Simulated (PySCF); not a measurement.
CH$_{4}$N, doublet, at a GFN2-xTB geometry; CCSD/6-31G in PySCF.

Starting point, a job that works:

Here is a job for PySCF.
```python
from pyscf import gto, scf, cc

mol = gto.M(
    atom='''
C     0.119698    0.720717   -0.007638
N    -0.084842   -0.657662    0.006840
H    -0.519385   -1.000904    0.852403
H    -0.528370   -1.017213   -0.827202
H     0.466667    1.157685    0.909412
H     0.456791    1.139761   -0.936660
''',
    basis='6-31g',
    charge=0,
    spin=1,
    verbose=4,
)

mf = scf.UHF(mol)
mf.kernel()

mycc = cc.CCSD(mf)
mycc.kernel()
print('E(CCSD) = %.10f' % mycc.e_tot)
```

It converges to -94.76048 Eh.

Edit:
```diff
 mf = scf.UHF(mol)
-mf.kernel()
+mf.kernel
+print('E =', mf.e_tot)
```

Question: Predict the outcome of the edited job.

Answer: mf.kernel was named but not called. The script prints E = 0, as no SCF has run by then; the correlated step runs the SCF itself and ends at -94.76048 Eh, so the printed SCF energy alone is wrong.

Edit:
```diff
     charge=0,
-    spin=1,
 )
```

Question: Predict the outcome of the edited job.

Answer: spin was left out for an open shell. The program stops before any SCF cycle: `RuntimeError: Electron number 17 and spin 0 are not consistent`.

Edit:
```diff
     spin=1,
+    unit='Bohr',
 )
```

Question: Predict the outcome of the edited job.

Answer: unit='Bohr' was typed over coordinates in ångström. The run ends without an error, but with the wrong result: -90.44961 Eh against -94.76048 Eh for the correct input (4.31 Eh). Signs: nuclear repulsion 70.41 Eh in place of 37.26 Eh; <S^2> 0.75 in place of 0.76.

Edit:
```diff
     atom='''
-C     0.119698    0.720717   -0.007638
-N    -0.084842   -0.657662    0.006840
-H    -0.519385   -1.000904    0.852403
-H    -0.528370   -1.017213   -0.827202
-H     0.466667    1.157685    0.909412
-H     0.456791    1.139761   -0.936660
+C     0.22619721    1.36195827   -0.01443430
+N    -0.16032795   -1.24280076    0.01292491
+H    -0.98149452   -1.89143485    1.61080750
+H    -0.99847493   -1.92225328   -1.56318527
+H     0.88187263    2.18770834    1.71854009
+H     0.86320924    2.15383548   -1.77003100
 ''',
```

Question: What does the program do after this edit?

Answer: Coordinates in bohr were typed where the program reads ångström. The UHF is still unconverged after 50 cycles; the script goes on to CCSD on that reference, which doesn't converge either: `UCCSD not converged`.
